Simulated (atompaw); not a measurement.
**PBEsol PAW (atompaw) dataset for U (Z = 92), scalar-relativistic all-electron reference.**

atompaw 4.2.0.5 was run on this input:

```
U 92
GGA-PBESOL scalarrelativistic loggrid 2001 logderivrange -2 5 176
7 7 6 5 0 0
7 1 0
6 2 1
5 3 3
0 0 0
c
c
c
c
c
c
v
c
c
c
c
c
v
c
c
c
v
c
v
3
3.00 2.85 2.95 1.80
y
0.3
n
y
4.9
n
y
0.7
n
y
2.5
n
modrrkj vanderbiltortho gaussian
4 1 troulliermartins
3.00
3.00
3.00
3.00
3.00
3.00
3.00
1.20
PWSCFOUT
UPFDX 0.0125d0 UPFXMIN -7.d0 UPFZMESH 92.d0
END
```

Command:

```bash
atompaw < U.input > U.log
```

Output (summary file):

```
[... start of the log left out ...]
         rc =    3.0061092232255393
        irc =         1528
   rc_shape =    2.8636129180457006
    rc_vloc =    2.9646874698965986
    rc_core =    1.8115904933940916
   Vloc: Norm-conserving Troullier-Martins with l= 4;e=   1.0000E+00
   Projector type: modified RKKJ projectors + Vanderbilt ortho.
   Gaussian compensation charge shape with gausstol =   1.0000E-04

 Number of basis functions     8
 No.   n  nodes  l      Energy         Cp coeff         Occ
  1    7    6    0   -0.3135961E+00 -0.7101575E+01  0.2000000E+01
  2  999    7    0    0.3000000E+00 -0.4011067E+00  0.0000000E+00
  3    7    5    1   -0.8269767E-01 -0.3587896E+02  0.0000000E+00
  4  999    6    1    0.4900000E+01 -0.4689092E-02  0.0000000E+00
  5    6    3    2   -0.1725610E+00 -0.2004440E+01  0.1000000E+01
  6  999    4    2    0.7000000E+00  0.6956524E-02  0.0000000E+00
  7    5    1    3   -0.2471772E+00  0.4269069E+01  0.3000000E+01
  8  999    2    3    0.2500000E+01  0.9968705E-02  0.0000000E+00

 Eigenvalues of overlap operator (in the basis of projectors):
    1       -3.44116180E-02
    2        4.53421788E-03
    3        1.15547911E-02
    4        1.72900632E-01
    5        1.75170337E+00
    6        2.82915586E+01
    7        4.81487057E+02
    8        8.86309143E+02

The overlap operator has at least one negative eigenvalue!
It might be not positive definite...
Program is stopping.
This probably means that your projectors are too similar
or that your PAW basis is incomplete.
Advice: try to change your input parameters (f.i. : reference energies).
```

The run stopped because the overlap operator built from these waves and projectors is not positive definite.

The run took about 12 s on one core of a shared server CPU.
